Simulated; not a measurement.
Values are calculated unless marked as measured or tabulated.
Species: Fr. Configuration: [Rn] 7d1 (not the ground configuration).

Code: a radial shooting solver on a logarithmic mesh with Libxc functionals. Model: scalar-relativistic Kohn-Sham, PBE, spin-polarised, spherical densities, finite nucleus; open shells are filled with parallel spins first (spin-orbit coupling, left out, can overturn this in heavy ions); Fermi nuclear charge, rms radius 5.6951 fm.

Energy parts (eV):
part                       energy
total                  -659829.90
kinetic                 758985.24
electron-nucleus      -1656575.15
Hartree                 249397.78
exchange-correlation    -11637.77

Orbitals (lengths in bohr, moments of r in powers of bohr; r(max) is where P^2 peaks):
orbital  occ.  eigenvalue (eV)      <r^2>    r(max)
1s up       1        -101311.8  0.0003057  0.008955
1s down     1        -101311.8  0.0003057  0.008955
2s up       1        -18538.40   0.004600   0.05254
2s down     1        -18538.40   0.004600   0.05254
2p up       3        -15679.02   0.004005   0.04426
2p down     3        -15679.02   0.004005   0.04426
3s up       1        -4575.372    0.02949    0.1483
3s down     1        -4575.372    0.02949    0.1483
3p up       3        -3769.031    0.03102    0.1497
3p down     3        -3769.031    0.03102    0.1497
3d up       5        -3006.890    0.02575    0.1221
3d down     5        -3006.889    0.02575    0.1221
4s up       1        -1109.165     0.1384    0.3317
4s down     1        -1109.165     0.1384    0.3317
4p up       3        -845.1051     0.1597    0.3519
4p down     3        -845.1048     0.1597    0.3519
4d up       5        -558.4020     0.1764    0.3561
4d down     5        -558.4016     0.1764    0.3561
4f up       7        -247.1933     0.1863    0.3143
4f down     7        -247.1928     0.1863    0.3143
5s up       1        -224.5160     0.6290    0.7041
5s down     1        -224.5142     0.6290    0.7041
5p up       3        -146.5421     0.8068    0.7826
5p down     3        -146.5403     0.8068    0.7826
5d up       5         -60.6058      1.221    0.9070
5d down     5         -60.6046      1.221    0.9070
6s up       1         -31.3777      3.481     1.580
6s down     1         -31.3661      3.478     1.580
6p up       3         -15.1240      5.683     1.936
6p down     3         -15.0966      5.675     1.936
7d up       1          -0.7386      217.3     13.77

The highest occupied level is 7d up at -0.739 eV. Summed over all electrons, <r^2> = 282.8 bohr^2, which gives a Langevin (diamagnetic) susceptibility term of -224 x 10^-6 cm^3/mol. The electron density at the nucleus is 4.459e+06 e/bohr^3 (large components only). The density falls to 0.001 e/bohr^3 at r = 4.24 bohr. Spin moment in Bohr magnetons: 1.

Run time: the calculation behind this took 0.38 s (wall time) on one thread (processor not recorded).
